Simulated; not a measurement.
Program: an electronic-structure code. Geometries: PBE0-D4/def2-TZVP. ΔE: electronic, gas phase. CCSD(T)/CBS is the MP2 limit (def2-TZVPP, def2-QZVPP) plus CCSD(T) − MP2 in def2-TZVPP, frozen cores. Functionals use def2-TZVPP. B3LYP here is the variant with VWN-RPA as its local correlation; programs differ in this. For Ga outer-core shells are correlated without core-valence functions, which leaves a few kJ/mol of doubt a bond. Scalar relativity is left out up to krypton. Each species was taken in one conformer, which may not be the lowest.

`[OH][Ga]([F])[CH2][SiH3]` + `CO[SiH](Cl)Cl` → `[SiH3]O[SiH](Cl)Cl` + `C[CH2][Ga]([OH])[F]`  (redistribution)

`[OH][Ga]([F])[CH2][SiH3]`:

Cartesian coordinates in Å:
```
O 1.331 -1.865 -1.517
Ga 1.074 -0.150 -1.137
F 2.484 0.798 -1.559
C -0.477 0.725 -0.353
Si -0.774 0.273 1.438
H 0.600 -2.437 -1.277
H -1.357 0.446 -0.940
H -0.328 1.803 -0.453
H -1.012 -1.193 1.549
H 0.417 0.613 2.260
H -1.957 0.987 1.988
```

`CO[SiH](Cl)Cl`:

Z-matrix (Å, degrees):
```
C
O 1 1.415
H 1 1.093 2 110.8
H 1 1.093 2 110.9 3 121.5
H 1 1.090 2 107.7 3 -119.3
Si 2 1.613 1 126.6 3 -61.7
Cl 6 2.044 2 110.8 1 59.6
Cl 6 2.044 2 110.8 1 -59.5
H 6 1.467 2 107.9 1 -180.0
```

`[SiH3]O[SiH](Cl)Cl`:

```xyz
9

Si   -1.339    0.237    0.837
O    -0.106   -0.561    0.086
Si    1.250   -0.437   -0.768
Cl    0.868    0.452   -2.562
Cl    2.607    0.704    0.240
H    -2.255   -0.789    1.384
H    -2.050    1.090   -0.146
H    -0.791    1.074    1.931
H     1.817   -1.771   -1.001
```

`C[CH2][Ga]([OH])[F]`:

Z-matrix (Å, degrees):
```
C
C 1 1.524
H 1 1.093 2 111.9
H 1 1.093 2 111.2 3 119.7
H 1 1.093 2 111.9 3 -120.5
Ga 2 1.956 1 114.8 3 60.2
H 2 1.094 1 111.3 3 -178.6
H 2 1.094 1 111.3 3 -61.0
F 6 1.754 2 120.7 1 180.0
O 6 1.780 2 129.3 1 -0.0
H 10 0.959 6 114.2 2 0.0
```

| level | ΔE (kJ/mol) | difference from CCSD(T)/CBS |
| --- | --- | --- |
| PBE-D4 | -122.3 | 15.8 |
| r2SCAN-D4 | -131.8 | 6.3 |
| PBE0-D4 | -127.6 | 10.5 |
| B3LYP-D4 | -135.0 | 3.1 |
| ωB97X-V | -131.4 | 6.7 |
| ωB97M-V | -133.1 | 5.0 |
| B2PLYP | -137.5 | 0.6 |
| PBE | -122.6 | 15.5 |
| r2SCAN | -131.9 | 6.2 |
| PBE0 | -127.8 | 10.3 |
| B3LYP | -135.5 | 2.6 |
| HF/def2-TZVPP | -146.2 | -8.1 |
| MP2/def2-TZVPP | -139.6 | -1.5 |
| SCS-MP2/def2-TZVPP | -140.1 | -2.0 |
| CCSD/def2-TZVPP | -137.4 | 0.7 |
| CCSD(T)/def2-TZVPP | -134.6 | 3.5 |
| HF/def2-QZVPP | -148.0 | -9.9 |
| MP2/def2-QZVPP | -142.2 | -4.1 |
| SCS-MP2/def2-QZVPP | -142.7 | -4.6 |
| HF/CBS(def2) | -148.3 | -10.2 |
| MP2/CBS(def2) | -143.1 | -5.0 |
| CCSD/CBS(def2) | -140.9 | -2.8 |
| CCSD(T)/CBS | -138.1 | 0 |

Largest T1 diagnostic among the species: 0.014.

In def2-TZVPP, CCSD(T) changes the Hartree–Fock value by +11.6 kJ/mol (the triples alone add +2.8 kJ/mol) and MP2 changes it by +6.6 kJ/mol. From PBE to PBE0 (25 % exact exchange), in def2-TZVPP and without D4, ΔE moves by −5.2 kJ/mol.

CCSD(T)/CBS has its own doubt, a few kJ/mol and more with outer-core shells, so smaller differences from it don't rank the levels.

Wall times of runs on species here (9 to 11 atoms): PBE-D4/def2-TZVPP single point (4 runs), 2 to 3 s each; r2SCAN-D4/def2-TZVPP single point (4 runs), 3.2 to 6.5 s each; wB97X-V/def2-TZVPP single point (4 runs), 5.5 to 10 s each; wB97M-V/def2-TZVPP single point (4 runs), 8 to 15 s each; PBE0-D4/def2-TZVP relaxation (4 runs), 23 s to 3 min each; CCSD(T)/def2-TZVPP single point (4 runs), 70 s to 5.4 min each. They ran on 4 threads of Arm Neoverse V1 or Arm Neoverse V2 (where recorded). Some hosts were shared, and the program was a development build.
